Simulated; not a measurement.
M(CO)Cl with several metals: binding per atom (eV) at several levels, gas phase, relaxed structures. Core potentials for Ag, Au in the def2 sets, no spin–orbit coupling. Binding counts from free atoms in the multiplicity of their measured ground term, without zero-point energy. Names give formal oxidation states. The structures are stationary points that may keep the symmetry of their start. Correlated methods freeze inner cores and use unrestricted references for open shells.

| species | state | geometry | PBE-D4/def2-TZVP | PBE-D4/def2-TZVPD | r2SCAN-D4/def2-TZVPD | PBE0-D4/def2-TZVP | MP2/def2-TZVP | CCSD(T)/def2-TZVPP |
| --- | --- | --- | --- | --- | --- | --- | --- | --- |
| Ag(CO)Cl (AgCClO) | singlet | PBE-D4/def2-TZVP | 4.10 | 4.10 | 3.95 | 3.86 | 4.05 | 3.76 |
| Au(CO)Cl (AuCClO) | singlet | PBE-D4/def2-TZVP | 4.31 | 4.31 | 4.17 | 4.06 | 4.27 | 3.97 |

Task: Estimate the rows for Cu(CO)Cl (CuCClO) (singlet, r2SCAN-D4/def2-TZVP geometry).

Result: 
| species | state | geometry | PBE-D4/def2-TZVP | PBE-D4/def2-TZVPD | r2SCAN-D4/def2-TZVPD | PBE0-D4/def2-TZVP | MP2/def2-TZVP | CCSD(T)/def2-TZVPP |
| --- | --- | --- | --- | --- | --- | --- | --- | --- |
| Cu(CO)Cl (CuCClO) | singlet | r2SCAN-D4/def2-TZVP | 4.38 | 4.39 | 4.26 | 4.11 | 4.32 | 4.02 |

Run times: 42 timed runs behind this (inputs of 4 atoms) needed 0.8 s to 5.6 min of wall time each (median 7.5 s), on 4 threads of various Arm Neoverse and Intel Xeon processors. For example: MP2/def2-TZVP single point (2 runs), 0.8 to 0.95 s each; CCSD(T)/def2-TZVPP single point (4 runs), 21 s to 5.6 min each. This isn't a like-for-like benchmark. The hosts were shared with other jobs. The program was a development build.
